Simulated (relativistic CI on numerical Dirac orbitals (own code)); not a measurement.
## What each ingredient does to the levels of Pa⁶⁴⁺

Base calculation: Dirac-Coulomb-Breit CI, orbitals from a KLI potential per configuration, model QED, unscaled Slater integrals.

Configurations in the expansion (outside the closed core [Ne]): 3s2 3p6 3d9, 3s2 3p5 3d10, 3s 3p6 3d10, 3s2 3p6 3d8 4s, 3s2 3p6 3d8 4p, 3s2 3p4 3d10 4s, 3s2 3p6 3d8 4d, 3s2 3p5 3d9 4s, 3s2 3p4 3d10 4p, 3s2 3p6 3d8 4f, 3s2 3p4 3d10 4d, 3s2 3p5 3d9 4p, 3s 3p5 3d10 4s, 3s2 3p6 3d7 4s2, 3s 3p5 3d10 4p, 3s2 3p5 3d9 4d, 3s2 3p6 3d7 4s 4p, 3s 3p6 3d9 4s, 3s2 3p5 3d9 4f, 3s 3p5 3d10 4d, 3s2 3p6 3d8 5s, 3s2 3p6 3d7 4s 4d, 3s2 3p6 3d7 4p2, 3p6 3d10 4s, 3s2 3p6 3d8 5p, 3s2 3p5 3d8 4s2, 3s 3p6 3d9 4p, 3s2 3p6 3d7 4p 4d, 3s2 3p6 3d8 5d, 3p6 3d10 4p, 3s2 3p5 3d8 4s 4p, 3s2 3p6 3d8 5f, 3s2 3p6 3d8 5g, 3s2 3p6 3d7 4d2, 3s 3p6 3d9 4d, 3p6 3d10 4d. Levels of other configurations are missing.

Variants: (1) one mean potential for all configurations. Shifts of the energy above 3s2 3p6 3d9 2D_5/2, in eV, for the lowest level and the first level of each name with at least 55 % of one term (blank where a level changes its place among those of its configuration and J or its character, or is not in the variant):

| Level | Base | Δ(1) |
| --- | --- | --- |
| 3s2 3p6 3d9 2D_5/2 | 0.00 | 0.00 |
| 3s2 3p6 3d9 2D_3/2 | 180.14 | +0.01 |
| 3s2 3p5 3d10 2P°_3/2 | 689.99 | -0.29 |
| 3s2 3p5 3d10 2P°_1/2 | 1569.65 | -0.30 |
| 3s 3p6 3d10 2S_1/2 | 1907.23 | -0.16 |
| 3s2 3p6 3d8 4s 4F_9/2 | 2681.23 | -0.41 |
| 3s2 3p6 3d8 4s 2F_7/2 | 2685.36 | -0.40 |
| 3s2 3p6 3d8 4s 4F_7/2 | 2860.71 | -0.22 |
| 3s2 3p6 3d8 4p 2P°_1/2 | 2861.35 | -0.51 |
| 3s2 3p6 3d8 4s 4F_5/2 | 2861.90 | -0.21 |
| 3s2 3p6 3d8 4s 2G_9/2 | 2879.42 | -0.23 |
| 3s2 3p6 3d8 4s 2G_7/2 | 2880.51 | -0.22 |
| 3s2 3p6 3d8 4s 2P_1/2 | 2883.59 | -0.24 |
| 3s2 3p6 3d8 4p 2H°_9/2 | 3018.43 | -0.22 |

At this charge energies of transitions that change n are usually good to better than 1 %, and those within a shell (Δn = 0) to a few per cent.

Ionisation energy from the two ground configurations alone: base 7341.02 eV. The NIST ASD value (theoretical) is 7341 eV.

LS names give the leading component of a level, which can be under half, so a name can repeat, a term be missing and a line seem to break the LS rules.

Of two timed runs behind this, the shorter took 2.4 s of wall time and the longer 3 s, on one thread (processor not recorded).
